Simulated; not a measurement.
Neutral radium inside a hard spherical wall (all orbitals vanish at R), configuration held at [Rn] 7s2 and not refilled when levels cross. Method: scalar-relativistic Kohn-Sham, PBE, spin-polarised, spherical densities, finite nucleus; Fermi nuclear charge, rms radius 5.7211 fm; computed with a radial shooting solver on a logarithmic mesh with Libxc functionals. Eigenvalues in eV for spin up, with the zero of energy where the potential of the charges vanishes at infinity; a dash marks a level that is unbound or too diffuse for the functional's potential to be trusted. A positive occupied level is held by the wall or, in an anion where self-interaction has pushed it up, behind a barrier. The pressure on the wall is -dE/dV.

| R (bohr) | E (hartree) | kinetic (hartree) | e(5d) | e(6s) | e(6p) | e(7s) | e(6d, empty) | e(7p, empty) | pressure (GPa) |
|---|---|---|---|---|---|---|---|---|---|
| free | -24962.9489 | 28827.761 | -69.224 | -34.921 | -16.590 | -3.280 | -1.316 | -1.011 | 0 |
| 15 | -24962.9488 | 28827.762 | -69.216 | -34.914 | -16.582 | -3.274 | -1.307 | -0.973 | 0.000609 |
| 10 | -24962.9430 | 28827.809 | -68.916 | -34.620 | -16.298 | -3.032 | -1.027 | -0.352 | 0.121 |
| 8 | -24962.9160 | 28827.966 | -68.202 | -33.929 | -15.642 | -2.308 | -0.336 | 1.083 | 1.02 |
| 7 | -24962.8717 | 28828.181 | -67.467 | -33.228 | -14.990 | -1.356 | 0.444 | 2.817 | 3.18 |
| 6 | -24962.7622 | 28828.666 | -66.212 | -32.071 | -13.929 | 0.659 | 1.890 | 6.258 | 11.1 |
| 4 | -24961.4128 | 28834.345 | -57.631 | -24.965 | -6.964 | 19.013 | 12.721 | 32.732 | 281 |
| 3.5 | -24959.9760 | 28839.987 | -51.583 | -20.049 | -1.396 | 34.813 | 21.414 | 53.065 | 789 |
| 3 | -24956.7525 | 28851.812 | -41.831 | -11.295 | 9.433 | 65.242 | 38.003 | 90.200 | 2500 |
| 2 | -24925.3837 | 28956.829 | 8.102 | 56.630 | 96.713 | 275.72 | 156.92 | 329.57 | 46900 |
| 1.5 | -24838.9356 | 29218.617 | 98.207 | 231.25 | 304.88 | 690.17 | 399.63 | 778.35 | 345000 |

Run times: 11 timed runs behind this needed 0.16 to 0.19 s of wall time each (median 0.17 s), on one thread (processor not recorded).
